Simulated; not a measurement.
Isolated molecules relaxed with PBE0-D4/def2-TZVP; ΔE leaves out vibrations. CBS: MP2 limit from def2 TZ/QZ plus the TZ coupled-cluster correction, frozen cores. Functionals use def2-TZVPP. B3LYP here is the variant with VWN-RPA as its local correlation; programs differ in this. One conformer a species, not always the lowest.

`C[SiH](N)Cl` + `[NH2][AlH][O][SiH2][SiH3]` → `N[SiH](N)Cl` + `[CH3][AlH][O][SiH2][SiH3]`  (redistribution)

`C[SiH](N)Cl`:

Z-matrix (Å, degrees):
```
C
Si 1 1.853
H 1 1.092 2 110.6
H 1 1.092 2 110.4 3 120.5
H 1 1.093 2 110.6 3 -119.3
N 2 1.706 1 110.0 3 179.0
Cl 2 2.081 1 106.9 3 55.1
H 2 1.480 1 113.9 3 -60.4
H 6 1.008 2 119.7 1 169.1
H 6 1.008 2 120.0 1 -47.8
```

`[NH2][AlH][O][SiH2][SiH3]`:

Z-matrix (Å, degrees):
```
Si
Si 1 2.349
O 1 1.627 2 110.6
H 1 1.490 2 109.4 3 -121.3
H 1 1.491 2 109.1 3 121.3
H 2 1.489 1 111.5 3 -175.1
H 2 1.492 1 110.0 3 -55.2
H 2 1.490 1 111.1 3 63.7
Al 3 1.690 1 154.8 2 16.6
N 9 1.761 3 118.5 1 3.7
H 9 1.571 3 120.0 1 -176.1
H 10 1.007 9 125.5 3 1.5
H 10 1.007 9 124.1 3 -178.9
```

`N[SiH](N)Cl`:

```xyz
9

N     0.322    0.580    1.290
Si    0.153    0.317   -0.380
N    -0.366   -1.283   -0.605
Cl   -1.147    1.812   -0.989
H     0.246    1.502    1.682
H     0.873   -0.042    1.858
H     1.340    0.482   -1.252
H    -0.258   -1.730   -1.501
H    -1.163   -1.638   -0.102
```

`[CH3][AlH][O][SiH2][SiH3]`:

Z-matrix (Å, degrees):
```
C
Al 1 1.943
H 1 1.095 2 111.0
H 1 1.093 2 112.5 3 120.9
H 1 1.095 2 111.0 3 -118.2
O 2 1.694 1 118.5 3 59.0
H 2 1.581 1 125.5 3 -121.0
Si 6 1.628 2 154.9 1 0.2
Si 8 2.349 6 111.2 2 0.9
H 8 1.491 6 109.8 2 121.8
H 8 1.491 6 109.8 2 -120.1
H 9 1.490 8 110.8 6 59.7
H 9 1.490 8 110.8 6 179.9
H 9 1.490 8 110.8 6 -59.9
```

| level | ΔE (kcal/mol) | difference from CCSD(T)/CBS |
| --- | --- | --- |
| PBE-D4 | 7.9 | -0.1 |
| r2SCAN-D4 | 8.1 | 0.1 |
| PBE0-D4 | 7.6 | -0.4 |
| B3LYP-D4 | 8.0 | 0.0 |
| ωB97X-V | 7.9 | -0.1 |
| ωB97M-V | 7.6 | -0.4 |
| B2PLYP | 8.2 | 0.2 |
| PBE | 7.9 | -0.1 |
| r2SCAN | 8.1 | 0.1 |
| PBE0 | 7.7 | -0.3 |
| B3LYP | 8.1 | 0.1 |
| HF/def2-TZVPP | 7.9 | -0.1 |
| MP2/def2-TZVPP | 8.3 | 0.3 |
| SCS-MP2/def2-TZVPP | 8.4 | 0.4 |
| CCSD/def2-TZVPP | 8.2 | 0.2 |
| CCSD(T)/def2-TZVPP | 8.2 | 0.2 |
| HF/def2-QZVPP | 7.9 | -0.1 |
| MP2/def2-QZVPP | 8.2 | 0.2 |
| SCS-MP2/def2-QZVPP | 8.3 | 0.3 |
| HF/CBS(def2) | 7.9 | -0.1 |
| MP2/CBS(def2) | 8.1 | 0.1 |
| CCSD/CBS(def2) | 8.0 | 0.0 |
| CCSD(T)/CBS | 8.0 | 0 |

Largest T1 diagnostic among the species: 0.012.

CCSD(T)/CBS has its own doubt, a few kJ/mol and more with outer-core shells, so smaller differences from it don't rank the levels.

Wall-clock times of runs on species here (9 to 14 atoms): PBE-D4/def2-TZVPP single point (4 runs), 2.7 to 4.3 s each on 2 to 4 threads; B3LYP-D4/def2-TZVPP single point (4 runs), 5.5 to 9.5 s each on 2 to 4 threads; B97M-V/def2-TZVPP single point (2 runs), 8 to 13 s each on 2 threads; wB97M-V/def2-TZVPP single point (4 runs), 12 to 23 s each on 2 to 4 threads; PBE0-D4/def2-TZVP relaxation (4 runs), 21 s to 2.1 min each on 2 to 4 threads, plus one NVIDIA H100 GPU for one of the runs; CCSD(T)/def2-TZVPP single point (4 runs), 6 s to 18 min each on 2 to 4 threads, plus one NVIDIA H100 GPU for one of the runs. They ran on AMD EPYC 7R13 or Arm Neoverse V1 (where recorded). Some hosts and some GPUs were shared, and the program was a development build.
